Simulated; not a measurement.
Reaction (substitution at a C–B bond): `C=CCB(F)F` + H₂Te → `C=CC[TeH]` + `FBF`

Isolated molecules relaxed with PBE0-D4/def2-TZVP; ΔE leaves out vibrations. CCSD(T)/CBS is the MP2 limit (def2-TZVPP, def2-QZVPP) plus CCSD(T) − MP2 in def2-TZVPP, frozen cores. This one scheme is used for every species. DFT in def2-TZVPP. B3LYP here is the variant with VWN-RPA as its local correlation; programs differ in this. def2 core potentials past Kr. For Te outer-core shells are correlated without core-valence functions, which leaves a few kJ/mol of doubt a bond. Each species was taken in one conformer, which may not be the lowest.

`C=CCB(F)F`:

```xyz
11

C     0.296    1.560   -1.038
C     0.610    0.386   -0.510
C     0.023   -0.167    0.746
B    -0.708   -1.540    0.585
F    -1.587   -1.957    1.480
F    -0.463   -2.360   -0.420
H    -0.424    2.221   -0.566
H     0.747    1.902   -1.962
H     1.333   -0.246   -1.021
H     0.822   -0.350    1.483
H    -0.650    0.552    1.223
```

H₂Te:

Z-matrix (Å, degrees):
```
Te
H 1 1.656
H 1 1.656 2 90.4
```

`C=CC[TeH]`:

```xyz
10

C     0.829   -1.163    1.013
C     0.594   -0.330    0.007
C    -0.360    0.799    0.061
Te   -2.077    0.517   -1.236
H     0.318   -1.061    1.965
H     1.537   -1.978    0.918
H     1.120   -0.468   -0.935
H     0.080    1.742   -0.260
H    -0.782    0.933    1.058
H    -1.258    1.009   -2.590
```

`FBF`:

Z-matrix (Å, degrees):
```
B
F 1 1.313
F 1 1.313 2 118.1
H 1 1.191 2 121.0 3 180.0
```

Q: Is it downhill or uphill in electronic energy at CCSD(T)/CBS, and by how much? (Estimate.)

A: the program gave: Uphill: ΔE = +0.35 eV.

Q: What do these levels give: B3LYP-D4, r2SCANh-D4, PBE0, BHLYP, HF/def2-SVP, CCSD/def2-TZVPP? (Best estimate.)

A: The calculation gave: B3LYP-D4 0.39, r2SCANh-D4 0.48, PBE0 0.48, BHLYP 0.49, HF/def2-SVP 0.65, CCSD/def2-TZVPP 0.44 eV.

Largest T1 diagnostic among the species: 0.013.

In def2-TZVPP, CCSD(T) changes the Hartree–Fock value by −0.11 eV (the triples alone add −0.04 eV) and MP2 changes it by −0.21 eV. From PBE to PBE0 (25 % exact exchange), in def2-TZVPP and without D4, ΔE moves by +0.05 eV.

Wall-clock times of runs on species here (3 to 11 atoms): PBE0-D4/def2-TZVPP single point (4 runs), 0.25 to 1.9 s each on 2 to 4 threads; r2SCANh-D4/def2-TZVPP single point (4 runs), 0.5 to 3.1 s each on 2 to 4 threads; CCSD(T)/def2-SVP single point (4 runs), 0.25 to 3.9 s each on 2 to 4 threads; PBE0-D4/def2-TZVP relaxation (4 runs), 1.4 to 34 s each on 2 to 4 threads; CCSD(T)/def2-QZVPP single point (2 runs), 3 to 46 s each on 2 threads; PBE0-D4/def2-TZVP vibrational analysis (4 runs), 1.5 to 89 s each on 2 to 4 threads. The processor was AMD EPYC 9R45 (where recorded). Some hosts were shared, so the times are rough. The program was a development build.
